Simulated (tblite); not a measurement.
C5H10SSi2.
Atom-mapped SMILES: `[CH:1]#[C:2][SiH2:3][C@H:4]1[CH2:5][CH2:6][S:7][SiH2:8]1` (hydrogens: H9 on C1; H10, H11 on Si3; H12 on C4; H13, H14 on C5; H15, H16 on C6; H17, H18 on Si8)

Structure used (GFN2-xTB), in Å, numbered top down from 1:
```xyz
18
C5H10SSi2 angstrom
C      3.428    1.609    0.019
C      2.731    0.631   -0.053
Si     1.642   -0.861   -0.168
C     -0.073   -0.382    0.512
C     -0.686    0.804   -0.232
C     -2.114    1.030    0.232
S     -3.078   -0.522    0.081
Si    -1.378   -1.768    0.463
H      4.041    2.462    0.081
H      1.541   -1.246   -1.579
H      2.204   -1.937    0.655
H      0.054   -0.089    1.561
H     -0.103    1.714   -0.063
H     -0.693    0.608   -1.307
H     -2.149    1.332    1.280
H     -2.631    1.776   -0.370
H     -1.231   -2.689   -0.656
H     -1.515   -2.465    1.737
```

All values are computed: GFN2-xTB (tblite) harmonic vibrations without scaling, gas phase. The method is semi-empirical: single wavenumbers can be off by several per cent or more. Modes of hydrogen on silicon can be 10 to 20 % off. One conformer, not necessarily the lowest.

Harmonic wavenumbers (cm⁻¹): 33.3, 54.9, 74.0, 163.2, 193.9, 213.1, 247.1, 290.0, 311.7, 431.3, 474.5, 501.6, 519.2, 532.3, 568.4, 638.1, 656.2, 664.4, 680.1, 684.9, 693.4, 725.8, 761.7, 781.8, 815.0, 897.1, 963.1, 1004.9, 1067.5, 1103.1, 1119.4, 1179.4, 1252.5, 1262.1, 1334.1, 1460.6, 1489.6, 2206.1, 2226.9, 2234.0, 2296.4, 2315.0, 2902.0, 2948.2, 2965.0, 2974.4, 3006.6, 3352.3.

A = 2681, B = 639.2, C = 537.0 MHz; mass 158.004 u (most abundant isotopes); point group C1, symmetry number 1.

What is the zero-point energy?

Half the sum of the wavenumbers: 27635 cm⁻¹ = 330.59 kJ/mol.

Entropy at 273.15 K, 1 bar (ideal gas, RRHO, classical rotation)?

Translation 170.17, rotation 125.41, vibration 126.67: S = 422.3 J/(mol K).

And Cp and H(273.15 K) − H(0)?

Cp = 168.80 J/(mol K), of which vibrations give 135.54 (their classical limit is 48 R = 399.1); H(273.15 K) − H(0) = 27.23 kJ/mol without the zero-point energy, 18.15 from vibrations.

What must be added to the electronic energy to get the Gibbs energy at 273.15 K and 1 bar?

ZPE + [H(273.15 K) − H(0)] − T·S = 330.59 + 27.23 − 115.34 = 242.48 kJ/mol.

How do the functions run with temperature in this model?

| T (K) | S (J/(mol K)) | Cp (J/(mol K)) | H − H(0) (kJ/mol) | G − H(0) (kJ/mol) | ln q(vib) |
| --- | --- | --- | --- | --- | --- |
| 50 | 257.7 | 57.5 | 2.24 | -10.65 | 0.86 |
| 100 | 304.6 | 80.6 | 5.69 | -24.78 | 2.27 |
| 298.15 | 437.5 | 180.5 | 31.60 | -98.86 | 7.98 |
| 373.15 | 481.5 | 211.8 | 46.35 | -133.34 | 10.18 |
| 500 | 549.5 | 252.8 | 75.95 | -198.82 | 13.86 |
| 750 | 663.1 | 306.7 | 146.44 | -350.91 | 20.68 |
| 1000 | 756.4 | 341.4 | 227.74 | -528.70 | 26.85 |

q(vib) and H(0) count from the zero-point level.

Blend soft modes into free rotors: weight 1/[1 + (100 cm⁻¹/ν̃)⁴] for the oscillator and the rest for a rotor with moment μB/(μ + B), μ = h/(8π²ν), B = 10⁻⁴⁴ kg m². What vibrational entropy results?

113.43 J/(mol K) in place of 126.67, which changes −T·S at 273.15 K by +3.62 kJ/mol.

Which modes carry the vibrational entropy at 273.15 K?

33.3 cm⁻¹: 22.80; 54.9 cm⁻¹: 18.66; 74.0 cm⁻¹: 16.20; 163.2 cm⁻¹: 9.82; 193.9 cm⁻¹: 8.49; 213.1 cm⁻¹: 7.78 J/(mol K); the other 42 give 42.92 together.

Hindered rotation and anharmonicity are outside this model. Other conformers, if any are populated, would add a mixing term that is left out. The structure is chiral; the term R ln 2 for an equal mix with its mirror image is left out.

The GFN2-xTB harmonic vibrations run behind this (18 atoms in its input) took 1.5 s (wall time) on one thread of Arm Neoverse N1. The host was shared, so the time is rough.
